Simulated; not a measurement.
Q: The mean radii <r> (bohr) of the occupied orbitals of an atom or ion are listed with their occupations. Calculated with a radial shooting solver on a logarithmic mesh with Libxc functionals: scalar-relativistic Kohn-Sham, PBE, spin-unpolarised, spherical densities, point nucleus.

| orbital | occ. | <r> |
|---|---|---|
| 1s | 2 | 0.01176 |
| 2s | 2 | 0.04938 |
| 2p | 6 | 0.04751 |
| 3s | 2 | 0.1278 |
| 3p | 6 | 0.1346 |
| 3d | 10 | 0.1231 |
| 4s | 2 | 0.2743 |
| 4p | 6 | 0.3003 |
| 4d | 10 | 0.3102 |
| 4f | 14 | 0.2995 |
| 5s | 2 | 0.5552 |
| 5p | 6 | 0.6321 |
| 5d | 10 | 0.7294 |
| 6s | 2 | 1.227 |
| 6p | 6 | 1.582 |
| 5f | 13 | 1.084 |
| 7s | 1 | 3.450 |

Name the element and its charge.

A: Z = 101, mendelevium, charge +1: Md+ in [Rn] 5f13 7s1. The 1s radius gives Z: for a bare nucleus <r> = (2 gamma + 1)/(2Z) with gamma = sqrt(1 - (Z/c)^2), 0.01164 bohr for Z = 101, and screening makes it slightly larger (0.01176 here). The occupations add up to 100, and the charge is Z minus that.

Timing: the run behind this took 0.23 s of wall time on one thread (processor not recorded).
